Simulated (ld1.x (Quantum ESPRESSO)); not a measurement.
An all-electron radial function and its pseudo partner (americium (Am))

Columns: radius, all-electron u(r) and pseudo u(r) of the 6d shell (level -1.67 eV) of americium in the configuration [Rn] 5f6.5 6d0.5 7s2 7p0; Wu–Cohen, scalar-relativistic, TM semilocal scheme, ld1.x (Quantum ESPRESSO) 7.5.

```tsv
r (bohr)	all-electron	pseudo
0.165	-0.0405	-0.0012
0.330	-0.0985	-0.0092
0.495	0.1519	-0.0295
0.660	0.2421	-0.0656
0.825	0.1634	-0.1175
0.990	0.0130	-0.1828
1.155	-0.1438	-0.2562
1.320	-0.2788	-0.3312
1.485	-0.3842	-0.4016
1.650	-0.4608	-0.4619
1.815	-0.5132	-0.5090
1.980	-0.5461	-0.5419
2.145	-0.5641	-0.5614
2.310	-0.5709	-0.5697
2.475	-0.5696	-0.5691
2.640	-0.5624	-0.5623
2.805	-0.5511	-0.5511
2.970	-0.5371	-0.5371
3.135	-0.5212	-0.5212
3.300	-0.5041	-0.5041
3.465	-0.4863	-0.4863
3.630	-0.4680	-0.4680
3.795	-0.4495	-0.4495
3.960	-0.4308	-0.4308
4.125	-0.4122	-0.4122
4.290	-0.3936	-0.3936
```

(1) How many radial nodes do the two functions have?

(2) At about which radius was the pseudo-wave matched?

(3) Where does each function peak?

(4) Is the pseudo-wave norm-conserving?

Results:

(1) The all-electron 6d function has n − l − 1 = 3 (the table is too coarse to show those close to the nucleus); the pseudo-wave has 0, since the states of the same l below it are removed with the core.

(2) 3.05 bohr. The columns agree to 0.0005 from 2.48 bohr on; several derivatives are matched, so the curves merge somewhat inside the radius.

(3) Outermost all-electron maximum near 2.31 bohr, pseudo maximum near 2.31 bohr (to the table’s step).

(4) Yes: the TM semilocal scheme keeps the norm inside the radius equal to the all-electron one, which fixes the energy derivative of the logarithmic derivative at the level.

Run time: the run behind this took 2.5 s of wall time on one thread (processor not recorded).
